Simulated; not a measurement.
Worked example: the step energy

An elementary step of CH₇BClN, closed shell (BH₂Cl ([BH2][Cl]) + CH₅N ([CH3][NH2]) → CH₆BN ([BH2][NH][CH3]) + HCl; B–Cl, H–N broken or loosened, B–N, Cl–H formed or tightened). “Start” and “end” are the PBE0-D4/def2-TZVP structures reached by relaxing down either side of its saddle point, with the molecules still in contact.

Basis: def2-TZVPP and def2-QZVPP; cores frozen in the correlated methods.

Energies in eV:

| quantity | end | start |
| --- | --- | --- |
| Hartree–Fock, triple zeta (X = 3) | -15800.73678 | -15801.27542 |
| Hartree–Fock, quadruple zeta (X = 4) | -15801.25301 | -15801.78817 |
| MP2 correlation, X = 3 | -19.29599 | -19.51974 |
| MP2 correlation, X = 4 | -20.73735 | -20.98038 |
| CCSD(T) correlation, X = 3 | -21.51104 | -21.67473 |

Work out the step energy at the basis limit: extrapolate Hartree–Fock as E(X) = E∞ + A exp(−7.88 √X) and the MP2 correlation as E(X) = E∞ + B X^−2.97 (the exponents that Neese and Valeev fitted for def2-TZVPP and QZVPP), then add CCSD(T) − MP2 in triple zeta.

Each step is linear, so take the differences first (end − start): Hartree–Fock 0.53864 (X = 3) and 0.53516 (X = 4); MP2 correlation 0.22375 and 0.24303; CCSD(T) correlation 0.16369.
Two points give E∞ = E(4) + w [E(4) − E(3)], with w = 1/(exp(7.88 (2 − √3)) − 1) = 0.1377 for Hartree–Fock and w = 1/((4/3)^2.97 − 1) = 0.7407 for the correlation.
Hartree–Fock: 0.53516 + 0.1377 × (-0.00348) = 0.5347 eV.
MP2 correlation: 0.24303 + 0.7407 × 0.01928 = 0.2573 eV.
CCSD(T) − MP2: 0.16369 − 0.22375 = -0.0601 eV.
Sum: 0.5347 + 0.2573 + (-0.0601) = 0.7319 eV, or 16.88 kcal/mol. Plain CCSD(T) in triple zeta gives 0.7023 eV, so the larger basis shifts the result by 0.0296 eV.

The T1 diagnostic stays at or below 0.012.

The step is the kind of exchange with an N–H group that builds nitride films in atomic layer and chemical vapour deposition.

Labels in which every atom is bracketed show which atoms are joined, not bond orders.

For scale, one of the runs: CCSD(T)/def2-TZVPP, 233 basis functions, launched by `dft run in.yaml --threads 4 --pin off --events-out ev --progress --plain --max-ram 9574MiB`. Hardware: 4 CPU threads of an Arm Neoverse V1, shared host. Wall time 92 s; peak host memory 4.2 GiB.
